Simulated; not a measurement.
All-electron atom: Ar IV in [Ne] 3s2 3p3. Method: Dirac Kohn-Sham, exchange-only B88, spin-unpolarised, spherical densities, point nucleus; open shells fill j = l - 1/2 first; computed with a radial shooting solver on a logarithmic mesh with Libxc functionals.

Spin-orbit splittings of the eigenvalues, e(l+1/2) - e(l-1/2), with zeta = 2 splitting/(2l+1) and mean radii in bohr:

| shell | occ. | splitting (eV) | zeta (eV) | <r> j=l-1/2 | <r> j=l+1/2 |
|---|---|---|---|---|---|
| 2p | 6 | 2.250 | 1.500 | 0.3741 | 0.3765 |
| 3p | 3 | 0.2496 | 0.1664 | 1.396 | 1.402 |

Cost: the calculation behind this took 0.07 s (wall time) on one thread (processor not recorded).
